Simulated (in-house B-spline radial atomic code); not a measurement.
# Ionising Pa with different functionals

Computed with a B-spline radial code for spherical atoms: scalar-relativistic (spin-free X2C) Hamiltonian, Fermi nucleus of rms radius 5.69952 fm, spin-polarised at highest spin, spherical fractional occupations for the functionals, the average over the highest-spin determinants for Hartree-Fock. The ionisation energy is the difference of two self-consistent energies, [Rn] 5f2 6d1 7s2 → [Rn] 5f2 7s2, without Breit or QED terms; ε is the level of the shell that loses the electron (its least bound occupied spin orbital). There is no spin-orbit coupling in this Hamiltonian.

Hybrids are left out here: with spherical fractional occupations of an open shell their exact exchange keeps a self-interaction that integer-occupation calculations don't have.

```csv
method,rung,ΔSCF (eV),-ε(6d) (eV)
Hartree-Fock,Hartree-Fock,4.77,5.45
LDA VWN5,LDA,5.78,2.79
LDA PW92,LDA,5.78,2.78
LDA exchange-only,LDA,4.87,2.01
PBE,GGA,5.64,2.68
PBEsol,GGA,5.67,2.70
BLYP,GGA,5.42,2.44
RPBE,GGA,5.60,2.66
PW91,GGA,5.69,2.72
BP86,GGA,5.77,2.79
AM05,GGA,5.62,2.66
OLYP,GGA,5.41,2.47
TPSS,meta-GGA,5.61,2.67
SCAN,meta-GGA,5.84,2.84
r2SCAN,meta-GGA,5.63,2.72
revTPSS,meta-GGA,5.63,2.69
```

Question: How do they compare with the NIST value?

Answer: NIST lists 5.9 eV ± 0.12 (semi-empirical, ground level to ground level). Errors run from -1.12 to -0.05 eV; SCAN is closest (-0.05 eV), though others lie within the uncertainty of it, and part of that can be cancellation, since the calculations leave out spin-orbit coupling, Breit-QED terms, multiplet and fine-structure energies. Hartree-Fock also lacks correlation.

Run times: 16 timed runs behind this took 0.49 to 1.1 s of wall time each (median 0.56 s), on one thread (processor not recorded).
